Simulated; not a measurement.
All-electron atom: Mt in [Rn] 5f14 6d7 7s2 (a chosen configuration; the ground configuration is not known). Calculated with a radial shooting solver on a logarithmic mesh with Libxc functionals: scalar-relativistic Kohn-Sham, r2SCAN, spin-unpolarised, spherical densities, finite nucleus; meta-GGA in the generalised Kohn-Sham scheme; Fermi nuclear charge, rms radius 6.02 fm (estimated from 0.836 A^(1/3) + 0.57 fm).

Local quantities along the radius. ELF = 1/(1 + alpha^2) is the electron localisation function; alpha = (tau - tau_W)/tau_unif compares the Pauli kinetic energy density with that of the uniform gas. tau is taken from the large components.

| r (bohr) | ELF | alpha |
|---|---|---|
| 0.000862 | 1.000 | 0.01635 |
| 0.001178 | 1.000 | 0.02099 |
| 0.001609 | 0.999 | 0.02828 |
| 0.002198 | 0.998 | 0.04059 |
| 0.003003 | 0.996 | 0.06318 |
| 0.004102 | 0.988 | 0.1090 |
| 0.005604 | 0.957 | 0.2120 |
| 0.007656 | 0.826 | 0.4595 |
| 0.01046 | 0.512 | 0.9762 |
| 0.0144 | 0.334 | 1.413 |
| 0.01968 | 0.488 | 1.025 |
| 0.02688 | 0.722 | 0.6198 |
| 0.03673 | 0.712 | 0.6365 |
| 0.05018 | 0.418 | 1.180 |
| 0.06855 | 0.425 | 1.162 |
| 0.09365 | 0.690 | 0.6698 |
| 0.1279 | 0.499 | 1.002 |
| 0.1748 | 0.396 | 1.236 |
| 0.2388 | 0.704 | 0.6487 |
| 0.3262 | 0.441 | 1.127 |
| 0.4457 | 0.421 | 1.173 |
| 0.6088 | 0.640 | 0.7495 |
| 0.8318 | 0.467 | 1.069 |
| 1.136 | 0.492 | 1.016 |
| 1.552 | 0.480 | 1.040 |
| 2.121 | 0.422 | 1.171 |
| 2.897 | 0.410 | 1.201 |
| 3.958 | 0.232 | 1.820 |
| 5.407 | 0.035 | 5.223 |
| 7.387 | 0.001 | 31.37 |

On this mesh the ELF has minima near r = 0.014, 0.058, 0.15, 0.38, 0.98 bohr, which separate the shells, and maxima near 0.031 (0.75), 0.094 (0.69), 0.24 (0.70), 0.61 (0.64), 1.3 (0.51), 2.5 (0.42).

Run time: the run behind this took 0.23 s (wall time) on one thread of Arm Neoverse N1. The host was shared with other jobs.
